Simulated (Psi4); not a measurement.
C2F3, charge +1, singlet, at a GFN2-xTB geometry (a state made from the parent by changing its charge); PBE/def2-SVP run with Psi4 1.11.

Psi4 was given this input:
```
memory 2 GB

molecule {
1 1
F     1.15534573   -0.27859123    1.65921878
C     0.64791534   -0.21945991    0.54912857
C    -0.30479253    0.09007091   -0.33774232
F    -0.22913886    1.14836299   -1.06021752
F    -1.15495540   -0.78351243   -0.73992543
}

set {
  basis def2-svp
}

energy('pbe')
print_variables()
```

Output, abridged:

```
   => Loading Basis Set <=

    Name: DEF2-SVP
    Role: ORBITAL
    Keyword: BASIS

         ---------------------------------------------------------
                                   SCF
               by Justin Turney, Rob Parrish, Andy Simmonett
                          and Daniel G. A. Smith
                              RKS Reference
         ---------------------------------------------------------

  ==> Geometry <==

    Molecular point group: c1
    Full point group: C1

    Geometry (in Angstrom), charge = 1, multiplicity = 1:

       Center              X                  Y                   Z               Mass
    ------------   -----------------  -----------------  -----------------  -----------------
         F            1.158165440910    -0.279654521625     1.660955909861    18.998403162730
         C            0.650735050910    -0.220523201625     0.550865699861    12.000000000000
         C           -0.301972819090     0.089007618375    -0.336005190139    12.000000000000
         F           -0.226319149090     1.147299698375    -1.058480390139    18.998403162730
         F           -1.152135689090    -0.784575721625    -0.738188300139    18.998403162730

  Running in c1 symmetry.

  Rotational constants: A =      0.37257  B =      0.11939  C =      0.09108 [cm^-1]
  Rotational constants: A =  11169.50613  B =   3579.28954  C =   2730.49457 [MHz]
  Nuclear repulsion =  163.798002466253990

  Charge       = 1
  Multiplicity = 1
  Electrons    = 38
  Nalpha       = 19
  Nbeta        = 19

  ==> Algorithm <==

  SCF Algorithm Type is DF.
  DIIS enabled.
  MOM disabled.
  Fractional occupation disabled.
  Guess Type is SAD.
  Energy threshold   = 1.00e-06
  Density threshold  = 1.00e-06
  Integral threshold = 1.00e-12

  ==> Primary Basis <==

  Basis Set: DEF2-SVP
    Blend: DEF2-SVP
    Number of shells: 30
    Number of basis functions: 70
    Number of Cartesian functions: 75
    Spherical Harmonics?: true
    Max angular momentum: 2

  ==> DFT Potential <==

   => LibXC <=

    Version 7.1.2
    S. Lehtola, C. Steigemann, M. J. T. Oliveira, and M. A. L. Marques,  SoftwareX 7, 1–5 (2018) (10.1016/j.softx.2017.11.002)

   => Composite Functional: PBE <=

    PBE GGA Exchange-Correlation Functional

    J.P. Perdew et. al., Phys. Rev. Lett., 77(18), 3865-3868, 1996

    Deriv               =              1
    GGA                 =           TRUE
    Meta                =          FALSE

    Exchange Hybrid     =          FALSE
    MP2 Hybrid          =          FALSE

   => Exchange Functionals <=

    1.0000     XC_GGA_X_PBE

   => Correlation Functionals <=

    1.0000     XC_GGA_C_PBE

   => LibXC Density Thresholds  <==

    XC_GGA_C_PBE:  1.00E-12
    XC_GGA_X_PBE:  1.00E-15

   => Molecular Quadrature <=

    Radial Scheme          =       TREUTLER
    Pruning Scheme         =           NONE
    Nuclear Scheme         =       TREUTLER

    Blocking Scheme        =         OCTREE
    BS radius alpha        =              1
    Pruning alpha          =              1
    Radial Points          =             75
    Spherical Points       =            302
    Total Points           =         107907
    Total Blocks           =            880
    Max Points             =            256
    Max Functions          =             68
    Weights Tolerance      =       1.00E-15

   => Loading Basis Set <=

    Name: (DEF2-SVP AUX)
    Role: JKFIT
    Keyword: DF_BASIS_SCF

  ==> Integral Setup <==

  SCF_SUBTYPE=INCORE selected. In-core MEM_DF algorithm will be used.
  Using in-core AOs.

  ==> MemDFJK: Density-Fitted J/K Matrices <==

    J tasked:                   Yes
    K tasked:                    No
    wK tasked:                   No
    Algorithm:                 Core
    Schwarz Cutoff:           1E-12
    Mask sparsity (%):       1.7143
    Fitting Condition:        1E-10

   => Auxiliary Basis Set <=

  Basis Set: (DEF2-SVP AUX)
    Blend: DEF2-UNIVERSAL-JKFIT
    Number of shells: 125
    Number of basis functions: 381
    Number of Cartesian functions: 457
    Spherical Harmonics?: true
    Max angular momentum: 4

  Minimum eigenvalue in the overlap matrix is 2.1475775024E-03.
  Reciprocal condition number of the overlap matrix is 5.3238406858E-04.
    Using symmetric orthogonalization.

  ==> Pre-Iterations <==

  SCF Guess: Superposition of Atomic Densities via on-the-fly atomic UHF (no occupation information).

   -------------------------
    Irrep   Nso     Nmo
   -------------------------
     A         70      70
   -------------------------
    Total      70      70
   -------------------------

  ==> Iterations <==

                           Total Energy        Delta E     RMS |[F,P]|

   @DF-RKS iter SAD:  -375.02297224333574   -3.75023e+02   0.00000e+00
   @DF-RKS iter   1:  -374.54457692356448    4.78395e-01   4.09181e-03 ADIIS/DIIS
   @DF-RKS iter   2:  -374.44970562111013    9.48713e-02   7.88748e-03 ADIIS/DIIS
   @DF-RKS iter   3:  -374.57068669347933   -1.20981e-01   1.89244e-03 ADIIS/DIIS
   @DF-RKS iter   4:  -374.57630642717777   -5.61973e-03   1.30322e-03 ADIIS/DIIS
   @DF-RKS iter   5:  -374.58039678661470   -4.09036e-03   1.76293e-04 ADIIS/DIIS
   @DF-RKS iter   6:  -374.58043655358574   -3.97670e-05   6.72888e-05 DIIS
   @DF-RKS iter   7:  -374.58044507892026   -8.52533e-06   2.64160e-05 DIIS
   @DF-RKS iter   8:  -374.58044644107781   -1.36216e-06   1.16340e-06 DIIS
   @DF-RKS iter   9:  -374.58044644366612   -2.58831e-09   1.92639e-07 DIIS
  Energy and wave function converged.

  ==> Post-Iterations <==

   Electrons on quadrature grid:
      Ntotal   =   37.9999880420 ; deviation = -1.196e-05

    Orbital Energies [Eh]
    ---------------------

    Doubly Occupied:

       1A    -24.700709     2A    -24.601357     3A    -24.601237
       4A    -10.390225     5A    -10.383326     6A     -1.547220
       7A     -1.479655     8A     -1.417820     9A     -1.032503
      10A     -0.908931    11A     -0.847751    12A     -0.826343
      13A     -0.797990    14A     -0.796189    15A     -0.752594
      16A     -0.681625    17A     -0.668208    18A     -0.655594
      19A     -0.525744

    Virtual:

      20A     -0.482079    21A     -0.348491    22A     -0.227727
      23A     -0.136260    24A     -0.044759    25A      0.063219
      26A      0.105745    27A      0.134469    28A      0.136508
      29A      0.201926    30A      0.211160    31A      0.248443
      32A      0.250801    33A      0.403339    34A      0.745244
      35A      0.763075    36A      0.783437    37A      0.797208
      38A      0.918193    39A      0.926168    40A      0.946062
      41A      1.008150    42A      1.039451    43A      1.100096
      44A      1.126304    45A      1.235189    46A      1.257701
      47A      1.369684    48A      1.379408    49A      1.442935
      50A      1.519086    51A      1.539203    52A      1.583924
      53A      1.836898    54A      1.920778    55A      2.255016
      56A      2.585521    57A      2.587760    58A      2.641312
      59A      2.655236    60A      2.656176    61A      2.692364
      62A      2.765199    63A      2.931559    64A      2.966779
      65A      3.027658    66A      3.104475    67A      3.305658
      68A      3.467216    69A      3.549890    70A      3.585763

    Final Occupation by Irrep:
              A
    DOCC [    19 ]
    NA   [    19 ]
    NB   [    19 ]

  @DF-RKS Final Energy:  -374.58044644366612

   => Energetics <=

    Nuclear Repulsion Energy =            163.7980024662539904
    One-Electron Energy =                -832.0015948136638144
    Two-Electron Energy =                 334.9928992235314809
    DFT Exchange-Correlation Energy =     -41.3697533197878045
    Empirical Dispersion Energy =           0.0000000000000000
    VV10 Nonlocal Energy =                  0.0000000000000000
    Total Energy =                       -374.5804464436661192

Computation Completed

Properties will be evaluated at   0.000000,   0.000000,   0.000000 [a0]

Properties computed using the SCF density matrix

 Multipole Moments:

 ------------------------------------------------------------------------------------
     Multipole            Electronic (a.u.)      Nuclear  (a.u.)        Total (a.u.)
 ------------------------------------------------------------------------------------

 L = 1.  Multiply by 2.5417464519 to convert [e a0] to [Debye]
 Dipole X            :          0.2740076            0.2078109            0.4818185
 Dipole Y            :         -0.0313399           -0.0783639           -0.1097039
 Dipole Z            :          0.6029993            0.1280252            0.7310245
 Magnitude           :                                                    0.8823723

 ------------------------------------------------------------------------------------

  Variable Map:
  ----------------------------------------------------------------------------
  "CURRENT ENERGY"              =>    -374.580446443666
  "CURRENT REFERENCE ENERGY"    =>    -374.580446443666
  "DD SOLVATION ENERGY"         =>       0.000000000000
  "DFT FUNCTIONAL TOTAL ENERGY" =>    -374.580446443666
  "DFT TOTAL ENERGY"            =>    -374.580446443666
  "DFT VV10 ENERGY"             =>       0.000000000000
  "DFT XC ENERGY"               =>     -41.369753319788
  "GRID ELECTRONS ALPHA"        =>      18.999994020990
  "GRID ELECTRONS BETA"         =>      18.999994020990
  "GRID ELECTRONS TOTAL"        =>      37.999988041980
  "NUCLEAR REPULSION ENERGY"    =>     163.798002466254
  "ONE-ELECTRON ENERGY"         =>    -832.001594813664
  "PCM POLARIZATION ENERGY"     =>       0.000000000000
  "PE ENERGY"                   =>       0.000000000000
  "SCF ITERATION ENERGY"        =>    -374.580446443666
  "SCF ITERATIONS"              =>       9.000000000000
  "SCF TOTAL ENERGY"            =>    -374.580446443666
  "TWO-ELECTRON ENERGY"         =>     334.992899223531
  "XC GRID RADIAL POINTS"       =>      75.000000000000
  "XC GRID SPHERICAL POINTS"    =>     302.000000000000
  "XC GRID TOTAL POINTS"        =>  107907.000000000000

  Array Variable Map:
  ----------------------------------------------------------------------------
  "CURRENT DIPOLE"              =>       0.481818549660 ... 0.731024538627 1 by 3
  "SCF DIPOLE"                  =>       0.481818549660 ... 0.731024538627 1 by 3
  "SCF TOTAL ENERGIES"          =>    -375.022972243336 ... -374.580446443666 1 by 10
```
